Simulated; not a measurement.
The numbers below are computed, except where a source is named.
Spin polarisation of the 5f4 shell in neutral neptunium. Start: [Rn] 5f(up 2, down 2) 6d(up 0.5, down 0.5) 7s2; electrons of 5f are moved from spin down to spin up, other shells keep equal spins. Code: a radial shooting solver on a logarithmic mesh with Libxc functionals. Model: non-relativistic Kohn-Sham, TPSS, spin-polarised, spherical densities, point nucleus; meta-GGA in the generalised Kohn-Sham scheme.

| moment (Bohr magnetons) | E - E(0) (eV) | e(5f up) (eV) | e(5f down) (eV) | 7s down minus up (eV) |
|---|---|---|---|---|
| 0 | 0.000 | -11.058 | -11.058 | 0.000 |
| 1 | -0.165 | -11.376 | -10.717 | 0.031 |
| 2 | -0.659 | -11.670 | -10.351 | 0.062 |
| 3 | -1.485 | -11.942 | -9.960 | 0.094 |
| 4 | -2.641 | -12.190 | -9.543 | 0.126 |

At moment 4 the spin-polarisation energy is -2.641 eV and the 5f exchange splitting 2.647 eV, that is 0.662 eV per Bohr magneton; E = -I m^2/4 would give I = 0.660 eV.

Cost: 5 timed runs behind this needed 0.28 to 0.3 s of wall time each (median 0.29 s), on one thread (processor not recorded).
